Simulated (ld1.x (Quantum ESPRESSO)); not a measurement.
# Building the ultrasoft potential for At (PBEsol, fully relativistic).

* Element: astatine
* Generator: ld1.x (Quantum ESPRESSO) 7.5
* Type: ultrasoft
* Functional: PBEsol
* Relativity: fully relativistic
* Frozen core: [Kr] 4d10 4f14
* Valence charge: 25
* Reference configuration: 5s2 5p6 5d10 6s2 6p5
* Partial waves: 5s (bound): rcut 1.25, rcutus 1.60 bohr; 6s (bound): rcut 1.25, rcutus 1.60 bohr; 5p (bound): rcut 1.15, rcutus 1.20 bohr; 6p (bound): rcut 1.15, rcutus 1.20 bohr; 5d (bound): rcut 1.75, rcutus 2.10 bohr; 5d channel at 1.85 Ry: rcut 1.75, rcutus 2.10 bohr
* Local potential: all-electron potential smoothed inside 1.50 bohr (lloc = -2)
* Core correction: none
* Augmentation charge: PSQ, radius 0.90 bohr

Open shells are filled in proportion to 2j + 1 (rel_dist='average').

All-electron outer shells of the reference configuration (PBEsol, scalar-relativistic, ld1.x):

```
shell  level (eV)  outermost node (bohr)  outermost maximum (bohr)
   4d     -488.49                   0.18                      0.37
   4f     -194.53                      –                      0.33
   5s     -186.52                   0.43                      0.74
   5p     -116.78                   0.46                      0.81
   5d      -39.60                   0.49                      0.97
   6s      -19.43                   0.93                      1.70
   6p       -6.69                   1.07                      2.16
```

Problem. Does this generation succeed?

Solution. No. ld1.x (Quantum ESPRESSO) 7.5 stopped with "chargeps: negative rho": the spherical valence density built from the smooth waves and the augmentation charge turned negative at some radius.

Cost: the run behind this lasted 0.7 s of wall time on one thread (processor not recorded).
